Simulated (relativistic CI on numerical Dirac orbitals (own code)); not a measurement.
## No24+: computed level list

Computed by Dirac-Coulomb-Breit CI, orbitals from a KLI potential per configuration, QED by a radiative potential, unscaled Slater integrals (own radial code, finite nucleus).

Configurations in the expansion (outside the closed core [Kr] 4d10 4f14): 5s²5p⁶5d¹⁰, 5s²5p⁶5d⁹5f, 5s²5p⁶5d⁹6s, 5s²5p⁶5d⁹5g, 5s²5p⁵5d¹⁰5f, 5s²5p⁶5d⁹6p, 5s²5p⁵5d¹⁰5g, 5s²5p⁶5d⁹6d, 5s5p⁶5d¹⁰5f, 5s²5p⁵5d¹⁰6s, 5s²5p⁶5d⁹7s, 5s²5p⁶5d⁹6f, 5s5p⁶5d¹⁰5g, 5s²5p⁶5d⁹7p, 5s²5p⁵5d¹⁰6p, 5s²5p⁶5d⁹7d, 5s²5p⁶5d⁹6g, 5p⁶5d¹⁰5f², 5p⁶5d⁹5f³, 5p⁶5d⁹5f²6s, 5p⁶5d⁹5f²5g, 5p⁵5d¹⁰5f³, 5p⁶5d⁹5f²6p, 5p⁵5d¹⁰5f²5g. Double excitations out of closed p, d and f shells are left out; levels of such configurations are missing from the list, as are those of other unlisted configurations, and high levels can miss mixing partners. These lack a partner that the ground configuration has and come out too high: 5s²5p⁶5d⁹6d, 5s²5p⁵5d¹⁰6s, 5s²5p⁶5d⁹7s, 5s²5p⁶5d⁹6f, 5s²5p⁶5d⁹7p.

| No. | Configuration | Term | J | E (eV) | % | Next component (%) | Lifetime (s) |
| --- | --- | --- | --- | --- | --- | --- | --- |
| 1 | 5s²5p⁶5d¹⁰ | ¹S | 0 | 0.000 | 100 |  |  |
| 2 | 5s²5p⁶5d⁹5f | ³P° | 0 | 150.615 | 100 |  |  |
| 3 | 5s²5p⁶5d⁹5f | ³P° | 1 | 152.486 | 80 | 20 ³D° | 1.97e-09 |
| 4 | 5s²5p⁶5d⁹6s | ³D | 3 | 153.268 | 100 |  |  |
| 5 | 5s²5p⁶5d⁹6s | ¹D | 2 | 154.424 | 55 | 45 ³D | 6.49e-08 |
| 6 | 5s²5p⁶5d⁹5f | ³H° | 5 | 155.378 | 58 | 39 ¹H° | 4.44e+10 |
| 7 | 5s²5p⁶5d⁹5f | ³D° | 2 | 155.555 | 51 | 32 ³P° | 1.15e-04 |
| 8 | 5s²5p⁶5d⁹5f | ³F° | 3 | 157.510 | 58 | 25 ³D° | 7.19e-05 |
| 9 | 5s²5p⁶5d⁹5f | ³G° | 4 | 158.021 | 48 | 21 ¹G° | 1.69e-03 |
| 10 | 5s²5p⁶5d⁹5f | ³H° | 6 | 158.118 | 100 |  | 7.14e-03 |
| 11 | 5s²5p⁶5d⁹5f | ¹D° | 2 | 159.109 | 52 | 24 ³F° | 2.19e-05 |
| 12 | 5s²5p⁶5d⁹5f | ³F° | 4 | 161.488 | 64 | 32 ¹G° | 8.93e-05 |
| 13 | 5s²5p⁶5d⁹5f | ³G° | 5 | 162.735 | 80 | 18 ¹H° | 1.26e-03 |
| 14 | 5s²5p⁶5d⁹5f | ¹F° | 3 | 163.597 | 43 | 42 ³D° | 2.90e-05 |
| 15 | 5s²5p⁶5d⁹5f | ³D° | 1 | 166.728 | 77 | 19 ³P° | 5.66e-12 |
| 16 | 5s²5p⁶5d⁹6s | ³D | 1 | 172.795 | 100 |  | 2.62e-06 |
| 17 | 5s²5p⁶5d⁹6s | ³D | 2 | 173.636 | 55 | 45 ¹D | 5.29e-08 |
| 18 | 5s²5p⁶5d⁹5f | ³H° | 4 | 174.176 | 79 | 16 ¹G° | 1.78e-05 |
| 19 | 5s²5p⁶5d⁹5f | ¹D° | 2 | 175.318 | 48 | 34 ³F° | 5.71e-07 |
| 20 | 5s²5p⁶5d⁹5f | ³D° | 2 | 177.709 | 48 | 26 ³P° | 3.90e-07 |
| 21 | 5s²5p⁶5d⁹5f | ³G° | 3 | 178.940 | 72 | 17 ¹F° | 4.16e-07 |
| 22 | 5s²5p⁶5d⁹5f | ¹H° | 5 | 179.480 | 43 | 41 ³H° | 1.49e-05 |
| 23 | 5s²5p⁶5d⁹5f | ¹F° | 3 | 181.560 | 36 | 33 ³D° | 1.17e-07 |
| 24 | 5s²5p⁶5d⁹5f | ³G° | 4 | 181.885 | 47 | 31 ¹G° | 3.15e-06 |
| 25 | 5s²5p⁶5d⁹6p | ³P° | 2 | 191.172 | 53 | 32 ³D° | 5.97e-11 |
| 26 | 5s²5p⁶5d⁹6p | ³F° | 3 | 192.019 | 46 | 33 ¹F° | 5.60e-11 |
| 27 | 5s²5p⁶5d⁹5f | ¹P° | 1 | 205.110 | 77 | 9 5s²5p⁶5d⁹6p ³D° | 2.14e-13 |
| 28 | 5s²5p⁶5d⁹6p | ³F° | 2 | 210.998 | 77 | 17 ¹D° | 5.64e-11 |
| 29 | 5s²5p⁶5d⁹6p | ³D° | 1 | 214.499 | 39 | 23 ¹P° | 2.46e-13 |
| 30 | 5s²5p⁶5d⁹6p | ³F° | 4 | 234.247 | 100 |  | 6.01e-12 |
| 31 | 5s²5p⁶5d⁹6p | ¹D° | 2 | 234.952 | 49 | 38 ³P° | 6.26e-12 |
| 32 | 5s²5p⁶5d⁹6p | ¹P° | 1 | 235.035 | 60 | 34 ³P° | 7.02e-13 |
| 33 | 5s²5p⁶5d⁹6p | ³D° | 3 | 236.461 | 72 | 27 ¹F° | 5.58e-12 |
| 34 | 5s²5p⁶5d⁹6p | ³P° | 0 | 252.138 | 100 |  | 6.44e-12 |
| 35 | 5s²5p⁶5d⁹6p | ³D° | 1 | 254.266 | 46 | 44 ³P° | 3.68e-12 |
| 36 | 5s²5p⁶5d⁹6p | ³F° | 3 | 254.424 | 52 | 40 ¹F° | 5.95e-12 |
| 37 | 5s²5p⁶5d⁹6p | ³D° | 2 | 255.636 | 54 | 22 ¹D° | 5.69e-12 |
| 38 | 5s²5p⁶5d⁹6d | ³S | 1 | 289.489 | 47 | 43 ³P | 1.98e-12 |
| 39 | 5s²5p⁶5d⁹6d | ³G | 4 | 291.633 | 52 | 41 ¹G | 1.76e-12 |
| 40 | 5s²5p⁶5d⁹6d | ³D | 2 | 292.000 | 50 | 31 ³P | 1.83e-12 |
| 41 | 5s²5p⁶5d⁹6d | ³F | 3 | 292.991 | 48 | 23 ³D | 1.75e-12 |
| 42 | 5s²5p⁶5d⁹6d | ¹P | 1 | 297.927 | 55 | 21 ³D | 3.06e-12 |
| 43 | 5s²5p⁶5d⁹6d | ³G | 5 | 298.688 | 100 |  | 2.73e-12 |
| 44 | 5s²5p⁶5d⁹6d | ³D | 3 | 299.967 | 59 | 36 ¹F | 2.84e-12 |
| 45 | 5s²5p⁶5d⁹6d | ¹D | 2 | 299.996 | 48 | 42 ³P | 2.91e-12 |
| 46 | 5s²5p⁶5d⁹6d | ³F | 4 | 300.692 | 81 | 19 ¹G | 2.83e-12 |
| 47 | 5s²5p⁶5d⁹5g | ³D | 1 | 301.310 | 54 | 46 5s²5p⁵5d¹⁰5f ³D | 1.15e-11 |
| 48 | 5s²5p⁶5d⁹6d | ³P | 0 | 303.696 | 85 | 15 ¹S | 2.48e-12 |
| 49 | 5s²5p⁶5d⁹5g | ³D | 2 | 304.722 | 49 | 33 5s²5p⁵5d¹⁰5f ³D | 7.51e-12 |
| 50 | 5s²5p⁶5d⁹5g | ³D | 3 | 308.978 | 36 | 20 ³F | 4.65e-12 |
| 51 | 5s²5p⁶5d⁹6d | ³D | 1 | 310.942 | 50 | 40 ¹P | 1.83e-12 |
| 52 | 5s²5p⁶5d⁹6d | ³G | 3 | 311.110 | 82 | 17 ¹F | 1.74e-12 |
| 53 | 5s²5p⁶5d⁹5g | ³G | 4 | 311.951 | 32 | 29 5s²5p⁵5d¹⁰5f ³G | 1.95e-12 |
| 54 | 5s²5p⁶5d⁹5g | ¹F | 3 | 312.204 | 26 | 25 ³G | 2.60e-12 |
| 55 | 5s²5p⁶5d⁹5g | ³G | 5 | 312.743 | 49 | 42 5s²5p⁵5d¹⁰5f ³G | 1.85e-12 |
| 56 | 5s²5p⁶5d⁹6d | ³F | 2 | 312.898 | 65 | 30 ¹D | 1.78e-12 |
| 57 | 5s²5p⁶5d⁹5g | ³I | 7 | 314.165 | 100 |  | 1.07e-12 |
| 58 | 5s²5p⁶5d⁹5g | ³I | 6 | 314.925 | 55 | 43 ¹I | 1.01e-12 |
| 59 | 5s²5p⁵5d¹⁰6s | ³P° | 2 | 315.058 | 99 | 1 5s²5p⁶5d⁹6p ³P° | 7.98e-13 |
| 60 | 5s²5p⁶5d⁹5g | ³F | 4 | 316.153 | 31 | 30 ¹G | 1.93e-12 |
| 61 | 5s²5p⁵5d¹⁰6s | ¹P° | 1 | 316.595 | 66 | 34 ³P° | 3.30e-13 |
| 62 | 5s²5p⁶5d⁹6d | ³P | 1 | 317.593 | 53 | 22 ³S | 2.81e-12 |
| 63 | 5s²5p⁶5d⁹5g | ¹H | 5 | 317.689 | 44 | 36 ³H | 9.80e-13 |
| 64 | 5s²5p⁶5d⁹5g | ³H | 6 | 318.053 | 80 | 15 ¹I | 1.03e-12 |
| 65 | 5s²5p⁶5d⁹6d | ³G | 4 | 318.842 | 47 | 40 ¹G | 2.73e-12 |
| 66 | 5s²5p⁶5d⁹6d | ³D | 2 | 319.074 | 33 | 18 5s²5p⁶5d⁹5g ³F | 2.82e-12 |
| 67 | 5s²5p⁶5d⁹5g | ³F | 2 | 319.840 | 43 | 16 5s²5p⁶5d⁹6d ³D | 2.06e-12 |
| 68 | 5s²5p⁶5d⁹6d | ³F | 3 | 320.123 | 51 | 27 ¹F | 2.81e-12 |
| 69 | 5s²5p⁶5d⁹6d | ¹S | 0 | 320.323 | 84 | 15 ³P | 1.80e-12 |
| 70 | 5s²5p⁶5d⁹5g | ³H | 4 | 321.475 | 22 | 20 5s²5p⁵5d¹⁰5f ¹G | 6.58e-13 |

Energies count from the lowest computed level; ° marks odd parity; lifetimes are radiative, by E1, M1, E2, M2, E3 decay to levels of this space only; some are left blank where a channel outside the calculation adds to the decay or the decay crosses a small, uncertain gap.

The mean weight of the leading LS term, summed over parents, in these 70 levels is 61 %, and that of the leading jj configuration (from the same eigenvectors) 88 %, so jj coupling describes them better and the LS labels are nominal.

At this charge energies of transitions that change n are usually good to better than 1 %, and those within a shell (Δn = 0) to a few per cent.

LS names give the leading component of a level, which can be under half, so a name can repeat, a term be missing and a line seem to break the LS rules.

The run behind this took 4.7 s on one thread of Intel Xeon 6975P-C (Granite Rapids). The host was shared, so the time is rough.
